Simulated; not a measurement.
Exchange energies: the exact (Fock) value of the Kohn-Sham orbitals and density-functional approximations, in hartree. Species: Cr [Ar] 3d5 4s1; Hg+ [Xe] 4f14 5d10 6s1; Ac3+ [Rn]. Method: non-relativistic Kohn-Sham, exchange-only B88, spin-polarised, spherical densities, point nucleus; computed with a radial shooting solver on a logarithmic mesh with Libxc functionals. Every spin shell is full or empty, so the densities are truly spherical. Functionals are evaluated on that one density, not self-consistently.

functional,Cr,Hg+,Ac3+
exact,-47.5849,-344.876,-407.900
LDA,-44.535,-331.84,-392.90
RPBE,-47.698,-344.17,-406.78
PW91,-47.722,-345.10,-407.89
WC,-47.143,-342.80,-405.30
APBE,-47.989,-345.79,-408.63
TPSS,-47.774,-343.47,-405.88
revTPSS,-47.422,-341.83,-404.08
r2SCAN,-47.701,-344.31,-406.93
Tao-Mo,-47.537,-342.06,-404.34

Time and hardware: 3 timed runs behind this took 0.17 to 0.27 s of wall time each, on one thread (processor not recorded).
